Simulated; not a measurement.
A rate constant, worked out

An elementary step of BNH$_{3}$OF, closed shell (BNH₃OF ([NH2][B]([OH])[F]) → BOF + NH₃ (still joined by a long B–N bond); B–N, O–H broken or loosened, N–H formed or tightened). The start structure is the reactant molecule, and the electronic barrier above it is 2.199 eV by CCSD(T) at an estimated basis limit (MP2 extrapolated from triple and quadruple zeta, plus CCSD(T) − MP2 in triple zeta). Computed with an electronic-structure code (basis: def2-TZVPP and def2-QZVPP); correlated methods freeze the cores. Extrapolation: Hartree–Fock as exp(−7.88 √X), correlation as X^−2.97. Harmonic wavenumbers at PBE0-D4/def2-TZVP, in cm⁻¹:

Start: 339, 392, 408, 465, 538, 660, 878, 894, 994, 1436, 1456, 1637, 3651, 3752, 3930.

Saddle: 1542i, 334, 410, 488, 628, 843, 882, 960, 1164, 1421, 1563, 1674, 2074, 3535, 3629.

Problem. Work out the transition-state-theory rate constant at 900 K from these numbers alone (harmonic vibrations; rotation, path degeneracy and anharmonicity left out), and the Wigner tunnelling factor. Use 1 cm⁻¹ = 1.2398 × 10⁻⁴ eV and k_B = 8.617 × 10⁻⁵ eV/K.

Solution. Zero-point energies, half the sums: start 21430/2 cm⁻¹ = 1.3285 eV; saddle, real modes only, 19605/2 cm⁻¹ = 1.2154 eV.
Barrier with zero-point energy: 2.199 + 1.2154 − 1.3285 = 2.0859 eV.
k_BT = 0.07756 eV, so the barrier is 26.90 k_BT.
Vibrational partition functions from the zero-point level, ln q = −Σ ln(1 − exp(−hν/k_BT)): start 5.071, saddle 3.986.
k = (k_BT/h) exp(ln q‡ − ln q) exp(−E0/k_BT), with log₁₀(k_BT/h in s⁻¹) = 13.27: log₁₀ k = 13.27 + (-1.085 − 26.90)/2.3026 = 1.12, so k ≈ 1 × 10^(1) s⁻¹.
Wigner factor: 1 + (hν‡/k_BT)²/24 = 1 + (2.47)²/24 = 1.25. A change of 1 kcal/mol (0.043 eV) in the barrier would change k by a factor of 1.7 at this temperature.

No T1 diagnostic of these runs exceeds 0.014.

Labels in which every atom is bracketed show which atoms are joined, not bond orders.

For scale, one of the runs: CCSD(T)/def2-TZVPP, 166 basis functions, launched by `dft run in.yaml --threads 2 --pin off --events-out ev --progress --plain --max-ram 4352MiB`. Time: 21 s of wall clock on 2 CPU threads of an Intel Xeon 6975P-C; the host was shared. Peak host memory: 1.6 GiB.
